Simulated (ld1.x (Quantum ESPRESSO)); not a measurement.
**PBE RRKJ dataset for In (Z = 49), scalar-relativistic all-electron reference.**

Input for ld1.x (Quantum ESPRESSO) 7.5:

```
&input
   title='In', zed=49., rel=1, dft='PBE', iswitch=3,
   config='[Kr] 4d10 5s2 5p1',
   nld=2, rlderiv=2.70, eminld=-3.0, emaxld=5.0, deld=0.02
 /
 &inputp
   pseudotype=2, tm=.false., lloc=1,
   nlcc=.true., new_core_ps=.true., rcore=1.20,
   file_pseudopw='In.UPF', file_wfcaegen='ae.wfc', file_wfcncgen='nc.wfc', file_beta='beta', file_chi='chi'
 /
2
5S  1  0   2.00   0.00  1.80  1.80  0.0
5P  2  1   1.00   0.00  2.50  2.50  0.0
 &test
   configts(1)='5s2 5p1'
 /
```

Command:

```bash
ld1.x < In.in > In.out
```

Resulting log (shortened: banner, matrices, multipoles, cross overlaps and the repeated all-electron block are left out):

```
[... start of the log left out ...]

     s(1S/1S) =  1.000000  <r> =   0.0297  <r2> =    0.0012  r(max) =   0.0192
     s(2S/2S) =  1.000000  <r> =   0.1285  <r2> =    0.0195  r(max) =   0.1090
     s(2P/2P) =  1.000000  <r> =   0.1122  <r2> =    0.0154  r(max) =   0.0870
     s(3S/3S) =  1.000000  <r> =   0.3486  <r2> =    0.1390  r(max) =   0.3153
     s(3P/3P) =  1.000000  <r> =   0.3471  <r2> =    0.1399  r(max) =   0.3075
     s(4S/4S) =  1.000000  <r> =   0.8480  <r2> =    0.8143  r(max) =   0.7658
     s(4P/4P) =  1.000000  <r> =   0.9218  <r2> =    0.9725  r(max) =   0.8152
     s(3D/3D) =  1.000000  <r> =   0.3243  <r2> =    0.1250  r(max) =   0.2581
     s(4D/4D) =  1.000000  <r> =   1.1828  <r2> =    1.6828  r(max) =   0.9354
     s(5S/5S) =  1.000000  <r> =   2.6097  <r2> =    7.8334  r(max) =   2.1612
     s(5P/5P) =  1.000000  <r> =   3.7447  <r2> =   16.6771  r(max) =   2.8453

     ------------------------ End of All-electron run ------------------------

     --------------------- Generating NC pseudopotential ---------------------

      Generating local pot.: lloc=1, matching radius rcloc =   2.5000

      Computing core charge for nlcc:

       r > 1.20 : true rho core
      Core charge pseudized with two Bessel functions
      Integrated core pseudo-charge :  24.23
     Message from routine compute phi:
     negative determinant

      ld=   0.478274 f2ae -1.113470 faenor  0.185008
           0        1242        1241   100.30140490406397

 %%%%%%%%%%%%%%%%%%%%%%%%%%%%%%%%%%%%%%%%%%%%%%%%%%%%%%%%%%%%%%%%%%%%%%%%%%%%%%
     Error in routine compute_chi (1):
     n is too large
 %%%%%%%%%%%%%%%%%%%%%%%%%%%%%%%%%%%%%%%%%%%%%%%%%%%%%%%%%%%%%%%%%%%%%%%%%%%%%%

     stopping ...
```

The run stopped because the Bessel-function wave could not be built (negative determinant in compute_phi), and the routine for χ then failed on it.

The run took about 0.11 s on one core of a shared server CPU.
